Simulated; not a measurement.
The numbers below are computed, except where a source is named.
Initial-state core-level shifts of the fermium ion Fm+ when its valence configuration changes from [Rn] 5f12 7s1. Code: a radial shooting solver on a logarithmic mesh with Libxc functionals. Model: scalar-relativistic Kohn-Sham, PBEsol, spin-polarised, spherical densities, point nucleus; open shells are filled with parallel spins first (spin-orbit coupling, left out, can overturn this in heavy ions). Shifts are changes of the shell-averaged eigenvalues in eV (positive: less bound).

| valence | 3p | 4s | 4d | 4f |
|---|---|---|---|---|
| 5f11.5 7s1.5 | -3.540 | -3.526 | -3.523 | -3.537 |
| 5f11.5 7s1 7p0.5 | -4.357 | -4.345 | -4.342 | -4.355 |
| 5f11.5 6d0.5 7s1 | -2.911 | -2.896 | -2.892 | -2.907 |
| 5f12 6d1 | +0.866 | +0.867 | +0.869 | +0.867 |
| 5f11.5 6d0.5 7s0.5 7p0.5 | -3.792 | -3.780 | -3.776 | -3.791 |
| 5f11 7s1.5 7p0.5 | -8.135 | -8.100 | -8.092 | -8.121 |
| 5f13 | +6.115 | +6.107 | +6.106 | +6.127 |
| 5f10 7s1 7p2 | -18.459 | -18.357 | -18.331 | -18.398 |
| 5f12 7p1 | -1.770 | -1.776 | -1.776 | -1.774 |

Timing: 10 timed runs behind this took 0.51 to 0.56 s of wall time each (median 0.53 s), on one thread (processor not recorded).
